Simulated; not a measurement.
C2H8FNSi can be A, `CN[SiH](C)F`, or B, `C[Si](C)(N)F`.

Calculated with an electronic-structure code (gas phase, PBE0-D4/def2-TZVP geometries, no zero-point term in ΔE). CCSD(T)/CBS adds triple-zeta CCSD(T) − MP2 to the extrapolated MP2 energy (def2 sets, frozen cores). Functionals use def2-TZVPP. B3LYP here is the variant with VWN-RPA as its local correlation; programs differ in this. One conformer a species, not always the lowest.

A:

Z-matrix (Å, degrees):
```
C
N 1 1.448
H 1 1.096 2 113.1
H 1 1.092 2 109.8 3 -119.9
H 1 1.094 2 111.2 3 121.9
Si 2 1.699 1 126.6 3 95.8
H 2 1.008 1 113.5 3 -65.3
F 6 1.611 2 113.3 1 -74.3
C 6 1.854 2 111.6 1 45.0
H 6 1.483 2 106.4 1 170.1
H 9 1.093 6 110.0 2 178.4
H 9 1.092 6 111.0 2 58.4
H 9 1.093 6 111.5 2 -62.5
```

B:

Z-matrix (Å, degrees):
```
C
Si 1 1.856
H 1 1.093 2 110.9
H 1 1.092 2 111.1 3 -120.2
H 1 1.092 2 110.7 3 119.3
C 2 1.856 1 114.8 3 179.0
N 2 1.707 1 108.9 3 56.6
F 2 1.615 1 106.0 3 -64.5
H 6 1.093 2 110.9 1 -178.9
H 6 1.092 2 111.1 1 -58.7
H 6 1.092 2 110.7 1 61.8
H 7 1.007 2 120.9 1 -43.3
H 7 1.007 2 120.9 1 169.1
```

Problem. Which isomer does CCSD(T)/CBS put lower? Give the gap. (An estimate is asked.)

Solution. The calculation gave: B, by 21.9 kcal/mol.

Problem. Give E(B) − E(A) in kcal/mol with HF/def2-TZVPP, B2PLYP, CCSD/def2-TZVPP, PBE0-D4, MP2/def2-TZVPP, B3LYP, ωB97M-V. (Estimate.)

Solution. Computed: HF/def2-TZVPP -19.7, B2PLYP -21.2, CCSD/def2-TZVPP -21.2, PBE0-D4 -21.6, MP2/def2-TZVPP -22.2, B3LYP -20.6, ωB97M-V -22.1. None reverses the order clearly.

Problem. Does the order hold for the free energy at 298.15 K (harmonic terms from PBE0-D4)? (Estimate.)

Solution. Computed: Yes: G(B) − G(A) = -21.8 kcal/mol, for one conformer each.

Largest T1 diagnostic: 0.010.

In def2-TZVPP, CCSD(T) changes the Hartree–Fock value by −1.6 kcal/mol (the triples alone add −0.1 kcal/mol) and MP2 changes it by −2.5 kcal/mol. At CCSD(T), def2-SVP lies +4.8 kcal/mol from the extrapolated value and def2-TZVPP +0.5 kcal/mol.

Wall times of runs on species here (13 atoms): PBE0-D4/def2-TZVPP single point (2 runs), 2.6 to 3.6 s each; CCSD(T)/def2-SVP single point (2 runs), 4.4 to 8 s each; B97M-V/def2-TZVPP single point (2 runs), 6.5 to 11 s each; PBE0-D4/def2-TZVP relaxation (2 runs), 33 to 46 s each; PBE0-D4/def2-TZVP vibrational analysis (2 runs), 2.5 to 3.5 min each; CCSD(T)/def2-TZVPP single point (2 runs), 2.1 to 5.2 min each. They ran on 4 threads of Arm Neoverse V1 or Intel Xeon at 2.8 GHz. The hosts were shared, so the times are rough. The program was a development build.
